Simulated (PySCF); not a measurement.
C₂F₃O₂, charge -1, singlet, geometry from GFN2-xTB (a state made from the parent by changing its charge) (in this run its highest filled SCF level lies above zero, so its values depend strongly on the basis, on diffuse functions most of all). Base run: PySCF with MP2/STO-3G.

Here is a job for PySCF.
```python
from pyscf import gto, scf, mp

mol = gto.M(
    atom='''
O     1.46064015   -1.26075785    0.19324123
C     1.11662273   -0.10515873    0.01193788
O     1.70559003    0.94756873   -0.16051919
C    -0.52725742    0.05945993   -0.00506733
F    -1.12424353   -0.41863818    1.11869787
F    -0.96678271    1.33724450   -0.11999282
F    -1.11631080   -0.60975015   -1.03237168
''',
    basis='sto-3g',
    charge=-1,
    verbose=5,
)

mf = scf.RHF(mol)
mf.kernel()

pt = mp.MP2(mf)
pt.kernel()
print('E(MP2) = %.10f' % pt.e_tot)
```

The base run was repeated with changes; each row names its change, and settings that it needs were set with it.

| change | ΔE vs base (kcal/mol) | SCF-reference <S^2> | SCF cycles | outcome |
|---|---|---|---|---|
| base | 0.000 | 0.000 | 10 | converged |
| charge = 1; multiplicity = 1 | - | - | 50 | not converged |
| charge = -2; multiplicity = 2 | 419.6 | 0.753 | 11 | converged |
| charge = -1; multiplicity = 5 | 355.6 | 6.008 | 21 | converged |
| charge = -1; multiplicity = 3 | 148.5 | 2.023 | 16 | converged |
| reference = unrestricted | 0.000 | 0.000 | 11 | converged |
| charge = 0; multiplicity = 2 | -53.84 | 0.787 | 23 | converged |
| charge = 0; multiplicity = 4 | ? | ? | 13 | converged |

Question: Some entries are withheld; supply them.

Answer: 
- charge = 0; multiplicity = 4, ΔE vs base (kcal/mol): 66.0
- charge = 0; multiplicity = 4, SCF-reference <S^2>: 3.762

Open shells are given as the SCF converged; they aren't shown to be the lowest states, and a large step between rows can be another state.

All states are at the same geometry, so the differences are vertical. Another spin state of an ion may lie lower. Anions depend strongly on diffuse functions, and one that lies above the neutral species isn't bound at this level. A row whose <S^2> is well above S(S+1) is a mixture of spin states.
